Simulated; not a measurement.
The numbers below are computed, except where a source is named.
All-electron atom: the cerium ion Ce3+ in [Xe] 4f1 (the NIST ground configuration). Level of theory: Dirac Kohn-Sham, LDA (Slater exchange, VWN5 correlation), spin-unpolarised, spherical densities, point nucleus; open shells are shared between the two j in proportion to 2j + 1 (a radial shooting solver on a logarithmic mesh with Libxc functionals).

Normalised radial functions P(r) = r R(r) (large component), r in bohr:

```
   r/bohr * 4d5/2, o 5p1/2, + 4f5/2 (the largest magnitude, 1.22, reaches the edge; | marks zero, & curves that meet)
0.0008626                             &
 0.001329                             &
 0.002047                             &
 0.003153                             &
 0.004856                             &
  0.00748                             &o
  0.01161                             &o
  0.01789                             & o
  0.02756                             +*  o
  0.04245                             + *  o
  0.06538                             +   o *
   0.1007                             o+          *
   0.1551                       o     |  +            *
   0.2389                       o     |       +  *
   0.3681                    *        |    o         +
   0.5669  *                          |         o          +
   0.8803      *                 o    |                    +
    1.356         o          *        |              +
    2.089              o             *|      +
    3.217                         o   * +
    4.955                             &
    7.633                             &
```

4d5/2: eigenvalue -132.56 eV, 1 radial node at r = 0.309 bohr, <r> = 0.749 bohr, 90 % of the charge inside 1.13 bohr. 5p1/2: eigenvalue -48.129 eV, 3 radial nodes at r = 0.103, 0.308, 0.784 bohr, <r> = 1.66 bohr, 90 % of the charge inside 2.41 bohr. 4f5/2: eigenvalue -29.172 eV, 0 radial nodes, <r> = 1.05 bohr, 90 % of the charge inside 1.79 bohr.

Timing: the run behind this took 0.17 s (wall time) on one thread of Arm Neoverse V2. The host was shared, so the time is rough.
